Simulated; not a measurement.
The numbers below are computed, except where a source is named.
Neutral hassium, 108 electrons, occupied as [Rn] 5f14 6d6 7s1.75 7d0.25 (fractional occupations, a model configuration).

Level of theory: Dirac Kohn-Sham, PBE, spin-unpolarised, spherical densities, point nucleus; open shells fill j = l - 1/2 first (a radial shooting solver on a logarithmic mesh with Libxc functionals).

Energy parts (hartree):
| part | energy |
|---|---|
| total | -42964.9188 |
| kinetic | 60014.0642 |
| electron-nucleus | -117814.3891 |
| Hartree | 15490.0901 |
| exchange-correlation | -654.6841 |

Orbitals (lengths in bohr, moments of r in powers of bohr; r(max) is where P^2 peaks):
orbital	occ.	eigenvalue (hartree)	r(max)	<r^4>
1s1/2	2	-6412.665	0.005743	7.715e-08
2s1/2	2	-1280.059	0.03694	9.520e-06
2p1/2	2	-1238.558	0.02477	5.138e-06
2p3/2	4	-912.7004	0.03612	0.00001386
3s1/2	2	-339.0096	0.1060	0.0003421
3p1/2	2	-320.5662	0.09702	0.0002817
3p3/2	4	-242.3968	0.1191	0.0005764
3d3/2	4	-215.9477	0.09032	0.0003497
3d5/2	6	-202.0532	0.09581	0.0004210
4s1/2	2	-94.59225	0.2348	0.006498
4p1/2	2	-85.99738	0.2298	0.006379
4p3/2	4	-64.06044	0.2706	0.01186
4d3/2	4	-51.34526	0.2567	0.01141
4d5/2	6	-47.68657	0.2674	0.01330
4f5/2	6	-30.96144	0.2199	0.01129
4f7/2	8	-29.90230	0.2244	0.01213
5s1/2	2	-23.45854	0.4708	0.09788
5p1/2	2	-19.77335	0.4777	0.1097
5p3/2	4	-13.69665	0.5558	0.2051
5d3/2	4	-8.51701	0.5786	0.2855
5d5/2	6	-7.64474	0.6014	0.3379
6s1/2	2	-3.88063	0.9531	1.952
6p1/2	2	-2.65739	1.013	2.823
5f5/2	6	-1.67613	0.6646	0.9789
6p3/2	4	-1.53738	1.218	6.620
5f7/2	8	-1.51149	0.6783	1.100
7s1/2	1.75	-0.33211	2.345	116.1
6d3/2	4	-0.27741	1.546	40.85
6d5/2	2	-0.20763	1.653	62.62
7d3/2	0.25	-0.01012	23.09	444700

The highest occupied level is 7d3/2 at -0.275 eV. The density falls to 0.001 e/bohr^3 at r = 4.53 bohr.

Empty levels of this run are not shown, since the potential may be unsettled where no density lies.

The calculation behind this needed 0.77 s of wall time on one thread (processor not recorded).
